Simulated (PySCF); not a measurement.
**Computed properties of B(Cl)2(Et) (C2H5BCl2), SMILES CCB(Cl)Cl**

B(Cl)2(Et) (C2H5BCl2), SMILES C(C)B(Cl)Cl. Coordinates come from a B3LYP-D3(BJ)/def2-SVP optimisation. The values are those of a single conformer. All values are computed for the isolated molecule unless a solvent is named; none is compared with measurement here.

**Structure.** The optimised structure has Cs symmetry. All 24 harmonic modes at B3LYP-D3(BJ)/def2-SVP (PySCF) are real, so it is a minimum. With heavy atoms numbered as in [B:1]([Cl:2])([Cl:3])[CH2:4][CH3:5], the shortest bond between them is C4–C5 at 1.530 Å and the longest B1–Cl3 at 1.766 Å.

**Vibrations.** The strongest infrared lines (harmonic, unscaled, degenerate partners summed) lie at 918 cm⁻¹ (227 km/mol, B 58 %, H 30 %, Cl 10 %), 1068 cm⁻¹ (110 km/mol, H 38 %, B 37 %, C 23 %), 1095 cm⁻¹ (72 km/mol, H 40 %, C 34 %, B 25 %). The softest mode is at 32 cm⁻¹ and the zero-point energy is 44.9 kcal/mol.

**Electronic structure.** CAM-B3LYP/def2-TZVP (PySCF) places the frontier levels at -10.29 and -0.05 eV, a gap of 10.24 eV, and gives a dipole moment of 1.53 D and a mean polarisability of 61.3 bohr³. PBE/def2-TZVP (PySCF) at the same geometry gives -7.48 and -2.18 eV, so its gap is 4.94 eV narrower. An orbital gap is neither the optical nor the fundamental gap.

**Excitations.** TDA-B3LYP/def2-SVPD (PySCF) has S1 at 5.88 eV (211 nm, f = 0.000, dark); the most intense of the 10 singlets computed lies at 6.98 eV (f = 0.13). T1 (TDA) is at 5.54 eV, 0.34 eV under S1. TDA-PBE/def2-SVPD (PySCF) puts S1 at 5.37 eV. No vertical singlet excitation falls in the visible range (under 3.1 eV).

**NMR.** GIAO shifts at KT2/pcSseg-1 (PySCF) (non-relativistic, atoms alike by connectivity averaged): ¹³C from 13.4 to 28.1 ppm against TMS; ¹H from 1.4 to 1.8 ppm against TMS; ¹¹B at 51.3 ppm against BF3. Without spin–orbit terms, shifts of atoms bonded to Cl or Br come out too high.
